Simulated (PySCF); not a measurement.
PySCF input for Cl2H2Si, SMILES [SiH2](Cl)Cl (connectivity only; charge and spin as stated), charge +1, multiplicity 2, M06-2X/def2-TZVPD. Coordinates come from a B3LYP-D3(BJ)/def2-TZVP optimisation. A frequency run showed that this geometry is not a minimum. The multiplicity is an assumed one; other spin states were not compared. The isomer is the one that the SMILES or the coordinates give; other isomers of the formula were not compared.

```python
import numpy as np
from pyscf import gto, scf, dft, lo
from pyscf.data import radii
from pyscf.prop.polarizability import uks as pol

mol = gto.M(
    atom='''
    Si    0.00000000    0.00000000   -0.66878207
    Cl    1.72767010    0.00000000    0.36789062
    Cl   -1.72767010    0.00000000    0.36789062
    H     0.00000000   -1.21656736   -1.57266594
    H     0.00000000    1.21656736   -1.57266594
    ''',
    basis='def2-TZVPD',
    charge=1,
    spin=1,
    max_memory=1600,
    verbose=4,
)
mf = dft.UKS(mol, xc='m06-2x').density_fit(auxbasis='def2-universal-jkfit')
mf.grids.level = 4
mf.conv_tol = 1e-10
mf.max_cycle = 100
mf.kernel()
fine, coarse = mf.grids, dft.Grids(mol).set(level=1).build(with_non0tab=True)
for _ in range(3):  # follow internal instabilities
    mf.grids = coarse
    mo, _, stable, _ = mf.stability(return_status=True, nroots=4)
    mf.grids = fine
    if stable:
        break
    mf.kernel(mf.make_rdm1(mo, mf.mo_occ))
mf.analyze()

# [left out here: the lines that compute and print the populations, bond orders and multipoles]
```

It prints:

```
PySCF version 2.14.0

[INPUT] verbose = 4
[INPUT] num. atoms = 5
[INPUT] num. electrons = 49
[INPUT] charge = 1
[INPUT] spin (= nelec alpha-beta = 2S) = 1
[INPUT] symmetry False subgroup None
[INPUT] Mole.unit = angstrom
[INPUT] Symbol           X                Y                Z      unit          X                Y                Z       unit  Magmom
[INPUT]  1 Si     0.000000000000   0.000000000000  -0.668782070000 AA    0.000000000000   0.000000000000  -1.263814949320 Bohr   0.0
[INPUT]  2 Cl     1.727670100000   0.000000000000   0.367890620000 AA    3.264823322600   0.000000000000   0.695212515596 Bohr   0.0
[INPUT]  3 Cl    -1.727670100000   0.000000000000   0.367890620000 AA   -3.264823322600   0.000000000000   0.695212515596 Bohr   0.0
[INPUT]  4 H      0.000000000000  -1.216567360000  -1.572665940000 AA    0.000000000000  -2.298979122485  -2.971907912032 Bohr   0.0
[INPUT]  5 H      0.000000000000   1.216567360000  -1.572665940000 AA    0.000000000000   2.298979122485  -2.971907912032 Bohr   0.0

nuclear repulsion = 191.813485811938
number of shells = 57
number of NR pGTOs = 235
number of NR cGTOs = 153
basis = def2-TZVPD
ecp = {}


[settings echo left out]
init E= -1211.33957166941
  alpha nocc = 25  HOMO = -0.337440823453594  LUMO = -0.0274453393152569
  beta  nocc = 24  HOMO = -0.399983484898757  LUMO = -0.337440823453591

WARN: HOMO -0.337440823453594 >= LUMO -0.337440823453591

cycle= 1 E= -1210.67212813456  delta_E= 0.667  |g|= 0.319  |ddm|= 1.21
  alpha nocc = 25  HOMO = -0.621561913478183  LUMO = -0.257672243952019
  beta  nocc = 24  HOMO = -0.615148963669251  LUMO = -0.526125071561523
  HOMO = -0.615148963669  LUMO = -0.526125071562  gap/eV = 2.42246
cycle= 2 E= -1210.66670167999  delta_E= 0.00543  |g|= 0.39  |ddm|= 0.627
  alpha nocc = 25  HOMO = -0.640751031054548  LUMO = -0.210032984615842
  beta  nocc = 24  HOMO = -0.620566390389967  LUMO = -0.489553529295545
  HOMO = -0.62056639039  LUMO = -0.489553529296  gap/eV = 3.56504
cycle= 3 E= -1210.75312883731  delta_E= -0.0864  |g|= 0.0349  |ddm|= 0.331
  alpha nocc = 25  HOMO = -0.629187476388959  LUMO = -0.196417549796067
  beta  nocc = 24  HOMO = -0.604472133845574  LUMO = -0.470032450588509
  HOMO = -0.604472133846  LUMO = -0.470032450589  gap/eV = 3.65829
cycle= 4 E= -1210.75374100997  delta_E= -0.000612  |g|= 0.0123  |ddm|= 0.0593
  alpha nocc = 25  HOMO = -0.631653819568216  LUMO = -0.196594364542762
  beta  nocc = 24  HOMO = -0.604008701902318  LUMO = -0.467162900195643
  HOMO = -0.604008701902  LUMO = -0.467162900196  gap/eV = 3.72376
cycle= 5 E= -1210.75388237682  delta_E= -0.000141  |g|= 0.00373  |ddm|= 0.0168
  alpha nocc = 25  HOMO = -0.631442147825587  LUMO = -0.196517855466007
  beta  nocc = 24  HOMO = -0.602529796069808  LUMO = -0.466743280840607
  HOMO = -0.60252979607  LUMO = -0.466743280841  gap/eV = 3.69494
cycle= 6 E= -1210.75391393801  delta_E= -3.16e-05  |g|= 0.00232  |ddm|= 0.00807
  alpha nocc = 25  HOMO = -0.632175270259422  LUMO = -0.196909843898297
  beta  nocc = 24  HOMO = -0.602478306692188  LUMO = -0.466791280237523
  HOMO = -0.602478306692  LUMO = -0.466791280238  gap/eV = 3.69223
cycle= 7 E= -1210.75392275344  delta_E= -8.82e-06  |g|= 0.000931  |ddm|= 0.00443
  alpha nocc = 25  HOMO = -0.632203021585847  LUMO = -0.196899901168126
  beta  nocc = 24  HOMO = -0.602288445280313  LUMO = -0.466723612637864
  HOMO = -0.60228844528  LUMO = -0.466723612638  gap/eV = 3.68891
cycle= 8 E= -1210.7539249403  delta_E= -2.19e-06  |g|= 0.000404  |ddm|= 0.00235
  alpha nocc = 25  HOMO = -0.632152550741913  LUMO = -0.196874913164491
  beta  nocc = 24  HOMO = -0.602192715890832  LUMO = -0.466700614045077
  HOMO = -0.602192715891  LUMO = -0.466700614045  gap/eV = 3.68693
cycle= 9 E= -1210.75392537667  delta_E= -4.36e-07  |g|= 0.000167  |ddm|= 0.00107
  alpha nocc = 25  HOMO = -0.63215078594616  LUMO = -0.196875769697745
  beta  nocc = 24  HOMO = -0.602181655464725  LUMO = -0.466727952225511
  HOMO = -0.602181655465  LUMO = -0.466727952226  gap/eV = 3.68588
cycle= 10 E= -1210.75392544688  delta_E= -7.02e-08  |g|= 4.95e-05  |ddm|= 0.000491
  alpha nocc = 25  HOMO = -0.632141966385137  LUMO = -0.196864285270806
  beta  nocc = 24  HOMO = -0.602170748820603  LUMO = -0.466724641056921
  HOMO = -0.602170748821  LUMO = -0.466724641057  gap/eV = 3.68568
cycle= 11 E= -1210.75392545243  delta_E= -5.55e-09  |g|= 1.32e-05  |ddm|= 0.000164
  alpha nocc = 25  HOMO = -0.632141541426346  LUMO = -0.196863006790166
  beta  nocc = 24  HOMO = -0.602170008756562  LUMO = -0.466725164310507
  HOMO = -0.602170008757  LUMO = -0.466725164311  gap/eV = 3.68564
cycle= 12 E= -1210.75392545264  delta_E= -2.06e-10  |g|= 3.6e-06  |ddm|= 2.69e-05
  alpha nocc = 25  HOMO = -0.632142105919456  LUMO = -0.196863218155956
  beta  nocc = 24  HOMO = -0.60217016451885  LUMO = -0.466725755795078
  HOMO = -0.602170164519  LUMO = -0.466725755795  gap/eV = 3.68563
cycle= 13 E= -1210.75392545265  delta_E= -1.5e-11  |g|= 9.96e-07  |ddm|= 8.1e-06
[...]
pop of  0 Si 2s        0.99984 | 0.99985
pop of  0 Si 3s        0.49671 | 0.53573
pop of  0 Si 4s        0.00466 | 0.00411
pop of  0 Si 5s        0.00031 | 0.00028
pop of  0 Si 6s        0.00038 | 0.00036
pop of  0 Si 2px       0.99997 | 0.99997
pop of  0 Si 2py       0.99997 | 0.99997
pop of  0 Si 2pz       0.99997 | 0.99997
pop of  0 Si 3px       0.27901 | 0.28528
pop of  0 Si 3py       0.40690 | 0.39283
pop of  0 Si 3pz       0.32592 | 0.35050
pop of  0 Si 4px       0.00637 | 0.00639
pop of  0 Si 4py       0.00924 | 0.00532
pop of  0 Si 4pz       0.00759 | 0.00713
pop of  0 Si 5px       0.00067 | 0.00067
pop of  0 Si 5py       0.00039 | 0.00020
pop of  0 Si 5pz       0.00052 | 0.00052
pop of  0 Si 6px       0.00001 | 0.00001
pop of  0 Si 6py       0.00001 | 0.00000
pop of  0 Si 6pz       0.00001 | 0.00001
pop of  0 Si 3dxy      0.00486 | 0.00996
pop of  0 Si 3dyz      0.00837 | 0.00022
pop of  0 Si 3dz^2     0.00421 | 0.00462
pop of  0 Si 3dxz      0.00616 | 0.00631
pop of  0 Si 3dx2-y2    0.00663 | 0.00619
pop of  0 Si 4dxy      0.00154 | 0.00108
pop of  0 Si 4dyz      0.00325 | 0.00006
pop of  0 Si 4dz^2     0.00108 | 0.00102
pop of  0 Si 4dxz      0.00121 | 0.00122
pop of  0 Si 4dx2-y2    0.00240 | 0.00206
pop of  0 Si 5dxy      0.00032 | 0.00028
pop of  0 Si 5dyz      0.00010 | 0.00008
pop of  0 Si 5dz^2     0.00023 | 0.00022
pop of  0 Si 5dxz      0.00065 | 0.00063
pop of  0 Si 5dx2-y2    0.00059 | 0.00059
pop of  0 Si 4f-3      0.00031 | 0.00042
pop of  0 Si 4f-2      0.00038 | 0.00038
pop of  0 Si 4f-1      0.00010 | 0.00003
pop of  0 Si 4f+0      0.00003 | 0.00005
pop of  0 Si 4f+1      0.00079 | 0.00081
pop of  0 Si 4f+2      0.00220 | 0.00173
pop of  0 Si 4f+3      0.00042 | 0.00045
pop of  1 Cl 1s        0.99999 | 0.99999
pop of  1 Cl 2s        0.99987 | 0.99987
pop of  1 Cl 3s        0.92698 | 0.92510
pop of  1 Cl 4s        0.00089 | 0.00087
pop of  1 Cl 5s        0.00027 | 0.00029
pop of  1 Cl 6s        0.00007 | 0.00007
pop of  1 Cl 2px       0.99999 | 0.99999
pop of  1 Cl 2py       0.99999 | 0.99998
pop of  1 Cl 2pz       0.99999 | 0.99999
pop of  1 Cl 3px       0.80475 | 0.80236
pop of  1 Cl 3py       0.96306 | 0.68661
pop of  1 Cl 3pz       0.90775 | 0.90813
pop of  1 Cl 4px       0.00261 | 0.00242
pop of  1 Cl 4py       0.00247 | 0.00172
pop of  1 Cl 4pz       0.00220 | 0.00202
pop of  1 Cl 5px       0.00019 | 0.00022
pop of  1 Cl 5py       0.00024 | 0.00035
pop of  1 Cl 5pz       0.00024 | 0.00025
pop of  1 Cl 6px       0.00018 | 0.00015
pop of  1 Cl 6py       0.00010 | 0.00011
pop of  1 Cl 6pz       0.00018 | 0.00016
pop of  1 Cl 7px       0.00014 | 0.00012
pop of  1 Cl 7py       0.00006 | 0.00005
pop of  1 Cl 7pz       0.00011 | 0.00009
pop of  1 Cl 3dxy      0.00224 | 0.00258
pop of  1 Cl 3dyz      0.00073 | 0.00132
pop of  1 Cl 3dz^2     0.00208 | 0.00215
pop of  1 Cl 3dxz      0.00570 | 0.00560
pop of  1 Cl 3dx2-y2    0.00437 | 0.00427
pop of  1 Cl 4dxy      0.00066 | 0.00028
pop of  1 Cl 4dyz      0.00016 | 0.00023
pop of  1 Cl 4dz^2     0.00051 | 0.00051
pop of  1 Cl 4dxz      0.00043 | 0.00044
pop of  1 Cl 4dx2-y2    0.00034 | 0.00031
pop of  1 Cl 5dxy      0.00018 | 0.00007
pop of  1 Cl 5dyz      0.00002 | 0.00002
pop of  1 Cl 5dz^2     0.00013 | 0.00013
pop of  1 Cl 5dxz      0.00017 | 0.00017
pop of  1 Cl 5dx2-y2    0.00011 | 0.00009
pop of  1 Cl 4f-3      0.00008 | 0.00008
pop of  1 Cl 4f-2      0.00011 | 0.00014
pop of  1 Cl 4f-1      0.00001 | 0.00000
pop of  1 Cl 4f+0      0.00014 | 0.00014
pop of  1 Cl 4f+1      0.00023 | 0.00023
pop of  1 Cl 4f+2      0.00031 | 0.00034
pop of  1 Cl 4f+3      0.00014 | 0.00018
pop of  2 Cl 1s        0.99999 | 0.99999
pop of  2 Cl 2s        0.99987 | 0.99987
pop of  2 Cl 3s        0.92698 | 0.92510
pop of  2 Cl 4s        0.00089 | 0.00087
pop of  2 Cl 5s        0.00027 | 0.00029
pop of  2 Cl 6s        0.00007 | 0.00007
pop of  2 Cl 2px       0.99999 | 0.99999
pop of  2 Cl 2py       0.99999 | 0.99998
pop of  2 Cl 2pz       0.99999 | 0.99999
pop of  2 Cl 3px       0.80475 | 0.80236
pop of  2 Cl 3py       0.96306 | 0.68661
pop of  2 Cl 3pz       0.90775 | 0.90813
pop of  2 Cl 4px       0.00261 | 0.00242
pop of  2 Cl 4py       0.00247 | 0.00172
pop of  2 Cl 4pz       0.00220 | 0.00202
pop of  2 Cl 5px       0.00019 | 0.00022
pop of  2 Cl 5py       0.00024 | 0.00035
pop of  2 Cl 5pz       0.00024 | 0.00025
pop of  2 Cl 6px       0.00018 | 0.00015
pop of  2 Cl 6py       0.00010 | 0.00011
pop of  2 Cl 6pz       0.00018 | 0.00016
pop of  2 Cl 7px       0.00014 | 0.00012
pop of  2 Cl 7py       0.00006 | 0.00005
pop of  2 Cl 7pz       0.00011 | 0.00009
pop of  2 Cl 3dxy      0.00224 | 0.00258
pop of  2 Cl 3dyz      0.00073 | 0.00132
pop of  2 Cl 3dz^2     0.00208 | 0.00215
pop of  2 Cl 3dxz      0.00570 | 0.00560
pop of  2 Cl 3dx2-y2    0.00437 | 0.00427
pop of  2 Cl 4dxy      0.00066 | 0.00028
pop of  2 Cl 4dyz      0.00016 | 0.00023
pop of  2 Cl 4dz^2     0.00051 | 0.00051
pop of  2 Cl 4dxz      0.00043 | 0.00044
pop of  2 Cl 4dx2-y2    0.00034 | 0.00031
pop of  2 Cl 5dxy      0.00018 | 0.00007
pop of  2 Cl 5dyz      0.00002 | 0.00002
pop of  2 Cl 5dz^2     0.00013 | 0.00013
pop of  2 Cl 5dxz      0.00017 | 0.00017
pop of  2 Cl 5dx2-y2    0.00011 | 0.00009
pop of  2 Cl 4f-3      0.00008 | 0.00008
pop of  2 Cl 4f-2      0.00011 | 0.00014
pop of  2 Cl 4f-1      0.00001 | 0.00000
pop of  2 Cl 4f+0      0.00014 | 0.00014
pop of  2 Cl 4f+1      0.00023 | 0.00023
pop of  2 Cl 4f+2      0.00031 | 0.00034
pop of  2 Cl 4f+3      0.00014 | 0.00018
pop of  3 H 1s        0.56475 | 0.32860
pop of  3 H 2s        0.00469 | 0.00284
pop of  3 H 3s        0.00047 | 0.00032
pop of  3 H 2px       0.00053 | 0.00078
pop of  3 H 2py       0.00281 | 0.00103
pop of  3 H 2pz       0.00172 | 0.00105
pop of  3 H 3px       0.00068 | 0.00073
pop of  3 H 3py       0.00043 | 0.00034
pop of  3 H 3pz       0.00063 | 0.00036
pop of  4 H 1s        0.56475 | 0.32860
pop of  4 H 2s        0.00469 | 0.00284
pop of  4 H 3s        0.00047 | 0.00032
pop of  4 H 2px       0.00053 | 0.00078
pop of  4 H 2py       0.00281 | 0.00103
pop of  4 H 2pz       0.00172 | 0.00105
pop of  4 H 3px       0.00068 | 0.00073
pop of  4 H 3py       0.00043 | 0.00034
pop of  4 H 3pz       0.00063 | 0.00036
In total            25.00000 | 24.00000
 [note: PySCF takes these on meta-Lowdin orbitals]
 ** Mulliken atomic charges   ( Nelec_alpha | Nelec_beta ) **
charge of  0Si =      0.78822  (     6.58427      6.62751 )
charge of  1Cl =      0.01865  (     8.63115      8.35020 )
charge of  2Cl =      0.01865  (     8.63115      8.35020 )
charge of  3H =      0.08724  (     0.57672      0.33605 )
charge of  4H =      0.08724  (     0.57672      0.33605 )

WARN: System has nonzero charge 1; the dipole moment is origin-dependent.
Location of origin: [0. 0. 0.]

Dipole moment(X, Y, Z, Debye):  0.00000,  0.00000, -2.49985
Mulliken charges [0.7321 0.0021 0.0021 0.1319 0.1319] spin [0.0738 0.268  0.268  0.1951 0.1951]
lowdin charges [-0.0722  0.4781  0.4781  0.0581  0.0581] spin [0.1788 0.2503 0.2503 0.1603 0.1603]
meta_lowdin charges [0.7882 0.0187 0.0187 0.0872 0.0872] spin [-0.0432  0.2809  0.2809  0.2407  0.2407]
bond order Si1-Cl2: Mayer 1.166, Wiberg (Lowdin) 2.166
bond order Si1-Cl3: Mayer 1.166, Wiberg (Lowdin) 2.166
bond order Cl2-Cl3: Mayer 0.167, Wiberg (Lowdin) 0.353
bond order Si1-H4: Mayer 0.808, Wiberg (Lowdin) 0.743
bond order Cl2-H4: Mayer 0.084, Wiberg (Lowdin) 0.187
bond order Cl3-H4: Mayer 0.084, Wiberg (Lowdin) 0.187
bond order Si1-H5: Mayer 0.808, Wiberg (Lowdin) 0.743
bond order Cl2-H5: Mayer 0.084, Wiberg (Lowdin) 0.187
bond order Cl3-H5: Mayer 0.084, Wiberg (Lowdin) 0.187
bond order H4-H5: Mayer 0.011, Wiberg (Lowdin) 0.103
dipole / D [ 0.      0.     -2.4999] traceless quadrupole (Buckingham) / D A [[ 3.7525 -0.      0.    ]
 [-0.     -3.6294  0.    ]
 [ 0.      0.     -0.1231]]
ESP charges [-0.1514  0.3033  0.3033  0.2724  0.2724]
Isotropic polarizability 77.0173612126
Polarizability anisotropy 81.4198681133
```

The run converged.

Cost: very roughly 5 core-minutes.
